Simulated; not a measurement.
A nudged elastic band was laid between two geometries of CH8BFSi2 (13 atoms, charge 0, multiplicity 1).

Theory: RKS PBE-D4/def2-SVP.

* movable images: 7
* climbing image: yes
* spring: 5.0 eV/Å²
* optimiser: quadratic models (default)
* start path: through a guess of the saddle point
* force threshold: 0.03 eV/Å
* iteration limit: 60
* end points: relaxed

Image 0:

```xyz
13
Properties=species:S:1:pos:R:3
C -2.073 0.529 0.947
Si -0.186 0.553 0.964
F 0.331 -0.752 1.842
B 0.592 0.475 -0.883
Si 1.754 -1.089 -1.384
H -2.463 -0.349 0.394
H -2.465 1.448 0.466
H -2.461 0.484 1.985
H 0.306 1.779 1.698
H 0.383 1.395 -1.654
H 2.130 -1.210 -2.838
H 1.143 -2.392 -0.934
H 3.030 -0.907 -0.588
```

Image 8:

```xyz
13
Properties=species:S:1:pos:R:3
C -2.040 0.099 0.421
Si -0.304 0.407 1.041
F -0.196 -0.419 2.453
B 1.197 1.064 0.095
Si 1.311 -0.729 -0.976
H -2.193 -0.989 0.253
H -2.218 0.637 -0.529
H -2.787 0.424 1.175
H 2.240 1.179 0.714
H 0.861 1.867 -0.764
H 0.190 -0.921 -1.970
H 1.354 -2.000 -0.154
H 2.605 -0.655 -1.743
```

(1) What changes between the two ends?

(2) Give the energies along the band, and the barrier.

(3) What is the geometry of the highest image?

## Answers

(1) Bonds broken: Si2–H9. Bonds formed: B4–H9.

(2) It converged. The highest image is number 3 of 0 to 8, 0.119 eV above the first end and 0.576 eV above the last; the last end lies 0.458 eV below the first. The profile has 2 maxima (images 3, 5) with wells between them (image 4): this band takes more than one step, which may be the mechanism or a detour left from its start path. A vibrational analysis at the climbing image gives one clearly imaginary mode, 271i cm⁻¹: a first-order saddle point. The orbitals stay closed-shell, which can raise the energy where a bond breaks towards radicals; this wasn't checked here.

```
image  path coordinate (Å)  energy (eV)  Si2–H9 (Å)  B4–H9 (Å)
    0                 0.00        0.000        1.51       2.91
    1                 1.17        0.012        1.51       2.87
    2                 2.34        0.031        1.52       2.77
    3                 3.50        0.119        1.57       2.15
    4                 4.88       -0.359        1.86       1.32
    5                 6.26       -0.311        2.06       1.28
    6                 7.63       -0.323        2.50       1.23
    7                 9.01       -0.414        2.65       1.22
    8                10.38       -0.458        2.68       1.22
```

(3) 
```xyz
13
Properties=species:S:1:pos:R:3:forces:R:3
C -2.278 0.788 0.985 0.00 0.00 0.00
Si -0.619 -0.019 0.666 -0.01 0.00 0.00
F -0.589 -1.461 1.458 0.00 0.00 0.00
B 0.578 0.269 -0.820 0.00 0.00 -0.01
Si 2.153 -0.920 -1.207 0.00 0.00 0.00
H -3.090 0.215 0.494 0.00 0.00 0.00
H -2.280 1.818 0.574 0.00 0.00 0.00
H -2.496 0.834 2.070 0.00 0.00 0.00
H 0.536 0.868 1.241 0.00 0.00 0.00
H 0.471 1.365 -1.343 0.00 0.00 0.00
H 1.789 -1.641 -2.487 0.00 0.00 0.00
H 2.402 -1.968 -0.155 0.00 0.00 0.00
H 3.443 -0.183 -1.461 0.00 0.00 0.00
```

Time of the run: 6.3 min on 2 threads of Arm Neoverse V1, on a shared host, peak memory 0.24 GiB.
